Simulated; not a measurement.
The numbers below are computed, except where a source is named.
Valence configurations of the neptunium ion Np+ (all share [Rn]). Code: a radial shooting solver on a logarithmic mesh with Libxc functionals. Model: Dirac Kohn-Sham, LDA (Slater exchange, Perdew-Wang correlation), spin-unpolarised, spherical densities, finite nucleus; open shells fill j = l - 1/2 first; Fermi nuclear charge, rms radius 5.7436 fm. Energies are relative to 5f4 6d1 7s1; eigenvalues in eV.

valence	E (eV)	e(5f5/2)	e(6d3/2)	e(7p1/2)	e(7s1/2)
5f4 6d1 7s1	0.000	-10.663	-8.379	-	-9.630
5f3.5 6d1 7s1.5	0.952	-13.026	-9.371	-	-10.222
5f4.5 6d1 7s0.5	-0.114	-8.494	-7.446	-	-9.037
5f4 6d2	1.381	-9.345	-7.496	-	-
5f5 6d1	0.505	-6.560	-6.586	-	-
5f2 6d1 7s1 7p2	18.037	-22.751	-14.003	-8.706	-12.969
5f3 6d2 7s1	3.410	-13.977	-9.393	-	-10.147
5f3.5 6d2 7s0.5	1.960	-11.574	-8.417	-	-9.574
5f3.5 6d1.5 7s1	1.417	-12.285	-8.886	-	-9.896
5f3 6d1 7s2	2.831	-15.549	-10.413	-	-10.809

NIST lists [Rn] 5f4 6d1 7s1 as the ground configuration; this level of theory puts 5f4.5 6d1 7s0.5 lower, by 0.114 eV. The energies are those of spherical spin-averaged densities, not of single terms.

Cost: 10 timed runs behind this took 0.17 to 0.18 s of wall time each (median 0.18 s), on one thread (processor not recorded).
